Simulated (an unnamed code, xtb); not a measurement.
GFN2-xTB against PBE0-D3(BJ) for Be2Cl4, multiplicity 1. Each level is taken at its own relaxed geometries (xtb for GFN2-xTB; the unnamed code for the rest; where no basis is named, def2-TZVP; DFT functionals carry a dispersion term only where D3 is named).

The structure compared is the lowest at PBE0-D3(BJ) among those that both levels reach and that pass the checks made (modes over 15 cm⁻¹, clear bonding, no singlet with degenerate open orbitals and, where defined, T1 under 0.022 for singlets or 0.03 for open shells and <S²> within 0.1 of the pure value). Its geometry at PBE0-D3(BJ):

```xyz
6

Be     0.0000     0.0000    -1.2728
Be     0.0000     0.0000     1.2728
Cl     0.0000     0.0000    -3.0972
Cl     0.0000     0.0000     3.0972
Cl     1.5377     0.0000     0.0000
Cl    -1.5377     0.0000     0.0000
```
Charge 0, spin multiplicity 1.

```
quantity                               GFN2-xTB  PBE0-D3(BJ)  GFN2-xTB − PBE0-D3(BJ)
-------------------------------------  --------  -----------  ----------------------
shortest Cl–Be bond (Å)                   1.782        1.824                  -0.042
longest Cl–Be bond (Å)                    1.978        1.996                  -0.018
highest mode (cm⁻¹)                         820          946                    -126
harmonic zero-point energy (kcal/mol)      5.84         6.76                   -0.92
```

From some starts the two end differently, for example:
- three ligands on one centre, atom Be1: GFN2-xTB gives three-dimensional, 7 bonds (1 Be with 3 neighbours, 1 Be with 4 neighbours, 1 Cl with 1 neighbour, 3 Cl with 2 neighbours) (C3v minimum); PBE0-D3(BJ) gives planar, 6 bonds (2 Be with 3 neighbours, 2 Cl with 1 neighbour, 2 Cl with 2 neighbours) (D2h minimum, 0.0 kcal/mol above the structure compared).

The ab initio and DFT runs are restricted. Only some starts were tried; other isomers or loose complexes may lie lower. Modes are matched by rank, not by symmetry. 

PBE0-D3(BJ) is itself an approximate functional, so these are differences between two approximations. Differences are taken before rounding.
Bonds are judged by distance (1.2 times the sum of covalent radii, 1.32 for bridging hydrogen, 1.5 where pieces are held stiffly; atoms across a flat four-ring of two O, N, S or halogen bridges, and doubly bridged s-block atoms, are not joined).
